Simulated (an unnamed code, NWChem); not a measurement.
**Worked example: InH2(OH) + C2H10OSi2 → SiH3(InH2) + C2H8O2Si**

Species: InH2(OH), singlet; C2H10OSi2 `CC[SiH](O)[SiH3]`, singlet; SiH3(InH2), singlet; C2H8O2Si `CC[SiH](O)O`, singlet. The partners trade OH for SiH3: In–OH and Si–SiH3 bonds give way to In–SiH3 and Si–OH.

Shapes, held fixed at every level: PBE0-D4/def2-TZVP. Flexible molecules stand in one conformer, not always the lowest. Programs: the unnamed code. Electronic energies: no zero-point or thermal term.

At CCSD(T)/def2-TZVPP; 1 Eh = 2625.50 kJ/mol:

```
   species  energy (Eh)
  InH2(OH)  -266.411415
 C2H10OSi2  -735.369017
SiH3(InH2)  -481.504838
  C2H8O2Si  -520.318113
```

**Question.** Work out ΔE of the reaction at this level.

**Answer.** 
1. Products less reactants: (-481.504838) + (-520.318113) − [(-266.411415) + (-735.369017)] = -0.042519 Eh = -111.6 kJ/mol.

Other levels give -130.1 (HF/def2-TZVPP) to -96.6 kJ/mol (PBE-D4/def2-TZVPP). No measured value is set beside it here. For atoms past krypton def2 sets carry core potentials with scalar relativity. Outer-core shells of In are correlated, in sets that cover them unevenly.

The unnamed code was a development build.
